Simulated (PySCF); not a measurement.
F₄MoO, multiplicity 1. Atoms are numbered in the order given.

```xyz
6

Mo     0.0000     0.0000     0.0834
O      0.0000     0.0000     1.7687
F      0.0000     0.0000    -1.8224
F     -1.5698    -0.9063    -0.0463
F      0.0000     1.8127    -0.0463
F      1.5698    -0.9063    -0.0463
```

Coordinates come from a r2SCAN-D4/def2-SVP optimisation. The multiplicity is an assumed one; no other spin state was optimised. The geometry is a trigonal bipyramid with oxygen in an axial place (C3v), whereas the known gas-phase molecule is a square pyramid with apical oxygen (C4v). The values below belong to the trigonal bipyramid; the square pyramid was not compared. The def2 effective core potentials stand for the cores of Mo; spin–orbit coupling is left out.

Computed with PBE/def2-TZVP (PySCF).

Isolated molecule, no solvent.

| Quantity | Value |
|---|---|
| total energy | -542.82658 hartree |
| point group | C3v |
| highest occupied level | -9.15 eV |
| lowest empty level | -4.85 eV |
| orbital gap | 4.30 eV |
| dipole moment | 0.86 D |
| quadrupole, principal values (traceless, Buckingham form, about the centre of nuclear charge) | -6.58, 3.29, 3.29 D·Å |
| mean static polarisability | 43.9 bohr³ (6.51 Å³) |
| polarisability, principal values | 39.5, 39.5, 52.7 bohr³ |
